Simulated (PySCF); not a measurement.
Heteronuclear NMR

Cartesian coordinates in Å; atom numbers follow the order of the lines, from 1:
```xyz
21

C    -1.1203   -2.7264    1.0851
O    -0.2012   -1.7266    0.7469
Si   -0.2879   -0.6723   -0.4807
O    -1.7625    0.0125   -0.5498
Si   -2.8720    1.0630   -0.0075
Si    1.3334    0.8227    0.1511
C     3.0726    0.1609   -0.2973
P     0.9912    2.8304   -0.8321
H    -0.9582   -2.9986    2.1286
H    -0.9698   -3.6049    0.4543
H    -2.1438   -2.3699    0.9557
H    -0.2825   -1.3427   -1.7877
H    -3.4414    0.5065    1.2222
H    -2.2049    2.3394    0.2360
H    -3.8548    1.1106   -1.0858
H     1.3905    1.1965    1.5846
H     3.1382   -0.1043   -1.3503
H     3.8392    0.9048   -0.0980
H     3.3144   -0.7262    0.2801
H     2.3133    3.0357   -1.1723
H     0.6978    2.3058   -2.0799
```

Level of theory: structure optimised with GFN2-xTB, shielding tensors at PBE0/pcSseg-1 (GIAO), in PySCF 2.14 (gas phase, one computed conformer, averaged over atoms made equivalent by symmetry, fast rotation or ring inversion, non-relativistic Hamiltonian).

Question: Predict the ³¹P NMR data.

Answer: 
| atoms | environment | σ (ppm) | δ (ppm) |
| --- | --- | --- | --- |
| P8 | phosphorus bonded to Si, 2 H | 611.0 | -236.1 |

Shieldings were converted by a linear fit to measured shifts: ³¹P (scatter 18.1 ppm rms vs H3PO4, solution or neat liquid). Occasional misses reach two or three times the rms, and more in compound classes unlike the fitted ones.

On a 600 MHz spectrometer ³¹P resonates near 242.9 MHz, so 1 ppm is 242.9 Hz.

Question: What are the ²⁹Si shifts?

Answer: 
| atoms | environment | σ (ppm) | δ (ppm) |
| --- | --- | --- | --- |
| Si3 | silicon bonded to 2 O, Si, H | 367.8 | -22.3 |
| Si5 | silicon bonded to O, 3 H | 390.5 | -41.0 |
| Si6 | silicon bonded to C, P, Si, H | 413.5 | -59.9 |

Shieldings were converted by a linear fit to measured shifts: ²⁹Si (scatter 8.9 ppm rms, 25.8 ppm with the 6 outliers that the fit left out vs TMS, solution or neat liquid). A few per cent of atoms miss by over 2 rms, more outside the fitted compound classes.

On a 300 MHz spectrometer ²⁹Si resonates near 59.6 MHz, so 1 ppm is 59.6 Hz.

Question: Predict the ¹⁷O NMR data.

Answer: 
| atoms | environment | σ (ppm) | δ (ppm) |
| --- | --- | --- | --- |
| O4 | oxygen bonded to 2 Si | 287.5 | 4.8 |
| O2 | oxygen bonded to C, Si | 293.5 | -0.6 |

Shieldings were converted by a linear fit to measured shifts: ¹⁷O: δ = 266.70 − 0.911σ (rms 10.7 ppm, 155 shifts, 12.2 ppm with the 3 outliers that the fit left out vs liquid water, solution or neat liquid). Occasional misses reach two or three times the rms, and more in compound classes unlike the fitted ones.

On a 300 MHz spectrometer ¹⁷O resonates near 40.7 MHz, so 1 ppm is 40.7 Hz.

The PBE0/pcSseg-1 NMR shielding run behind this (21 atoms in its input) took 80 s of wall time on one thread of Intel Xeon at 2.7 GHz, with a peak memory of 1.1 GiB. The host was shared with other jobs.
